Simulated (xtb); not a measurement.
xtb input (GFN2-xTB):

```bash
xtb mol.xyz --gfn 2 --sp --chrg -1 --uhf 1
```
mol.xyz:
```
3

C      0.06186245     0.03643669     0.98901506
Cl     0.82908851    -1.25698079    -0.18100200
Cl    -0.85092232     1.24412078    -0.16806214
```

End of the output:

```
         :::::::::::::::::::::::::::::::::::::::::::::::::::::
         ::                     SUMMARY                     ::
         :::::::::::::::::::::::::::::::::::::::::::::::::::::
         :: total energy             -11.345229634831 Eh    ::
         :: gradient norm              0.035212041737 Eh/a0 ::
         :: HOMO-LUMO gap              3.037087699438 eV    ::
         ::.................................................::
         :: SCC energy               -11.348035777273 Eh    ::
         :: -> isotropic ES            0.105078952680 Eh    ::
         :: -> anisotropic ES         -0.007880629413 Eh    ::
         :: -> anisotropic XC         -0.001646186465 Eh    ::
         :: -> dispersion             -0.001949271082 Eh    ::
         :: repulsion energy           0.002806142442 Eh    ::
         :: add. restraining           0.000000000000 Eh    ::
         :: total charge              -1.000000000000 e     ::
         :::::::::::::::::::::::::::::::::::::::::::::::::::::

           -------------------------------------------------
          |                Property Printout                |
           -------------------------------------------------

    * Orbital Energies and Occupations

         #    Occupation            Energy/Eh            Energy/eV
      -------------------------------------------------------------
         1        2.0000           -0.8613973             -23.4398
         2        2.0000           -0.8595402             -23.3893
         3        2.0000           -0.3690471             -10.0423
         4        2.0000           -0.2715602              -7.3895
         5        2.0000           -0.2458818              -6.6908
         6        2.0000           -0.2423680              -6.5952
         7        2.0000           -0.2276675              -6.1951
         8        2.0000           -0.2181745              -5.9368
         9        2.0000           -0.1999908              -5.4420
        10        1.0000           -0.0988333              -2.6894 (HOMO)
Note: The following floating-point exceptions are signalling: IEEE_UNDERFLOW_FLAG IEEE_DENORMAL
normal termination of xtb
        11                          0.0127776               0.3477 (LUMO)
        12                          0.0399241               1.0864
        13                          0.2319901               6.3128
        14                          0.2322669               6.3203
        15                          0.2322693               6.3204
        16                          0.2323483               6.3225
        17                          0.2340615               6.3691
        18                          0.2358253               6.4171
        19                          0.2372460               6.4558
        20                          0.2432007               6.6178
        21                          0.2907195               7.9109
        22                          0.3087448               8.4014
      -------------------------------------------------------------
                  HL-Gap            0.1116109 Eh            3.0371 eV
             Fermi-level           -0.0962199 Eh           -2.6183 eV

     #   Z          covCN         q      C6AA      α(0)
     1   6 C        1.736    -0.209    37.491     9.906
     2  17 Cl       0.934    -0.395   112.023    16.192
     3  17 Cl       0.934    -0.395   112.023    16.192

 Mol. C6AA /au·bohr⁶  :        744.595775
 Mol. C8AA /au·bohr⁸  :      28777.835445
 Mol. α(0) /au        :         42.290615

Wiberg/Mayer (AO) data.
largest (>0.10) Wiberg bond orders for each atom

 ---------------------------------------------------------------------------
     #   Z sym  total        # sym  WBO       # sym  WBO       # sym  WBO
 ---------------------------------------------------------------------------
     1   6 C    1.854 --     2 Cl   0.927     3 Cl   0.927
     2  17 Cl   0.956 --     1 C    0.927
     3  17 Cl   0.956 --     1 C    0.927
 ---------------------------------------------------------------------------

Topologies differ in total number of bonds
Writing topology from bond orders to xtbtopo.mol

molecular dipole:
                 x           y           z       tot (Debye)
 q only:       -0.008      -0.005      -0.130
   full:       -0.028      -0.017      -0.451       1.150
molecular quadrupole (traceless):
                xx          xy          yy          xz          yz          zz
 q only:        0.621       4.447      -3.012      -0.054      -0.079       2.390
  q+dip:        1.435       5.685      -3.207      -0.190      -0.173       1.772
   full:        1.320       5.332      -3.034      -0.173      -0.159       1.714

           -------------------------------------------------
          | TOTAL ENERGY              -11.345229634831 Eh   |
          | GRADIENT NORM               0.035212041737 Eh/α |
          | HOMO-LUMO GAP               3.037087699438 eV   |
           -------------------------------------------------

------------------------------------------------------------------------
------------------------------------------------------------------------
 total:
 SCF:
```
